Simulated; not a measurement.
Calculated with an electronic-structure code (gas phase, PBE0-D4/def2-TZVP geometries, no zero-point term in ΔE). CCSD(T)/CBS is the MP2 limit (def2-TZVPP, def2-QZVPP) plus CCSD(T) − MP2 in def2-TZVPP, frozen cores. DFT in def2-TZVPP. B3LYP here is the variant with VWN-RPA as its local correlation; programs differ in this. Elements past krypton have def2 core potentials. For Te outer-core shells are correlated without core-valence functions, which leaves a few kJ/mol of doubt a bond. One conformer a species, not always the lowest.

Reaction (redistribution): `CB[TeH]` + `C[SiH2]C(=N)N` → `CB[SiH2]C` + `N=C(N)[TeH]`

`CB[TeH]`:

```xyz
8

C    -0.443   -0.198    0.826
B     0.687    0.436   -0.032
Te    0.843    0.321   -2.143
H     0.004   -0.882    1.559
H    -0.926    0.584    1.424
H    -1.212   -0.738    0.272
H     1.581    1.057    0.465
H    -0.534   -0.580   -2.370
```

`C[SiH2]C(=N)N`:

Cartesian coordinates in Å:
```
C -1.888 -0.172 -0.883
Si -0.192 0.583 -0.802
C 0.717 -0.043 0.747
N -0.030 -0.269 1.759
N 2.081 -0.131 0.703
H -2.479 0.264 -1.691
H -1.824 -1.250 -1.040
H -2.397 0.001 0.067
H -0.248 2.068 -0.730
H 0.636 0.230 -1.995
H 0.504 -0.568 2.579
H 2.544 -0.160 -0.188
H 2.575 -0.552 1.475
```

`CB[SiH2]C`:

Cartesian coordinates in Å:
```
C 1.434 1.380 0.146
B 1.000 0.316 -0.898
Si -0.572 -0.931 -0.681
C -1.548 -0.708 0.909
H 1.916 2.264 -0.280
H 0.681 1.679 0.877
H 2.230 0.865 0.713
H 1.677 0.183 -1.882
H -0.088 -2.343 -0.774
H -1.481 -0.727 -1.852
H -1.945 0.308 0.981
H -2.389 -1.402 0.959
H -0.915 -0.883 1.783
```

`N=C(N)[TeH]`:

```xyz
8

N    -0.165   -1.218    0.706
C    -0.180   -0.134    0.064
N    -1.017    0.894    0.388
Te    0.942    0.328   -1.727
H     0.406   -1.937    0.282
H    -1.534    0.759    1.246
H    -0.699    1.831    0.211
H     2.248   -0.524   -1.170
```

Is it downhill or uphill in electronic energy at CCSD(T)/CBS, and by how much? (An estimate is asked.)

The program gave: Uphill: ΔE = +27.7 kcal/mol.

What do these levels give: PBE-D4, PBE0-D4, B3LYP-D4, PBE, r2SCAN, PBE0, B3LYP, HF/def2-TZVPP, CCSD/def2-TZVPP, HF/def2-QZVPP, MP2/def2-QZVPP, SCS-MP2/def2-QZVPP? (Estimate.)

Computed: PBE-D4 25.0, PBE0-D4 26.4, B3LYP-D4 25.9, PBE 24.9, r2SCAN 26.2, PBE0 26.4, B3LYP 25.9, HF/def2-TZVPP 28.6, CCSD/def2-TZVPP 27.8, HF/def2-QZVPP 28.5, MP2/def2-QZVPP 28.6, SCS-MP2/def2-QZVPP 27.8 kcal/mol.

Largest T1 diagnostic among the species: 0.014.

From PBE to PBE0 (25 % exact exchange), in def2-TZVPP and without D4, ΔE moves by +1.4 kcal/mol.

Wall-clock times of runs on species here (8 to 13 atoms): PBE-D4/def2-TZVPP single point (4 runs), 1.9 to 2.8 s each on 2 to 4 threads; PBE0-D4/def2-TZVPP single point (4 runs), 2 to 3.1 s each on 2 to 4 threads; B3LYP-D4/def2-TZVPP single point (4 runs), 3.2 to 5.5 s each on 2 to 4 threads; PBE0-D4/def2-TZVP relaxation (4 runs), 15 to 44 s each on 2 to 4 threads; PBE0-D4/def2-TZVP vibrational analysis (2 runs), 81 s to 1.8 min each on 2 threads; CCSD(T)/def2-TZVPP single point (4 runs), 32 s to 3.7 min each on 2 to 4 threads. They ran on various Arm Neoverse and Intel Xeon processors. The hosts were shared, so the times are rough. The program was a development build.
